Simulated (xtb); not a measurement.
BCl, singlet, at a GFN2-xTB geometry; xtb 6.7.1 with GFN2-xTB with ALPB(water).

Starting point, a job that works:

xtb was given this input:
```
$ xtb mol.xyz --gfn 2 --chrg 0 --uhf 0 --alpb water --json

# file mol.xyz
2

B     -0.00000000    -0.00000000    -1.22002676
Cl     0.00000000     0.00000000     0.35883140
```

It converges to -5.70541 Eh.

Edit:
```diff
-$ xtb mol.xyz --gfn 2 --chrg 0 --uhf 0 --alpb water --json
+$ xtb mol.xyz --gfn 2 --chrg 0 --uhf 1 --alpb water --json
```

Q: Predict the outcome of the edited job.

A: --uhf was given the multiplicity, not the number of unpaired electrons. The program accepts it and gives the same energy as the correct input, -5.70541 Eh, so here the slip does no harm.

Edit:
```diff
-Cl     0.00000000     0.00000000     0.35883140
+Cl    0,00000000    0.00000000    0.35883140
```

Q: Predict the outcome of the edited job.

A: A coordinate of atom 2 has a decimal comma. The program accepts it and gives the same energy as the correct input, -5.70541 Eh, so here the slip does no harm.

Edit:
```diff
 # file mol.xyz
-2
+3
+Cl    0.00000000    0.00000000    0.35883140
```

Q: Predict the outcome of the edited job.

A: The line of atom 2 was pasted twice. The program stops before any SCF cycle: `-1- Found *very* short distance of  0.000E+00 for Cl2-Cl3`.

Edit:
```diff
-$ xtb mol.xyz --gfn 2 --chrg 0 --uhf 0 --alpb water --json
+$ xtb mol.xyz --gfn 3 --chrg 0 --uhf 0 --alpb water --json
```

Q: Predict the outcome of the edited job.

A: --gfn 3 names no method. The program accepts it and gives the same energy as the correct input, -5.70541 Eh, so here the slip does no harm.
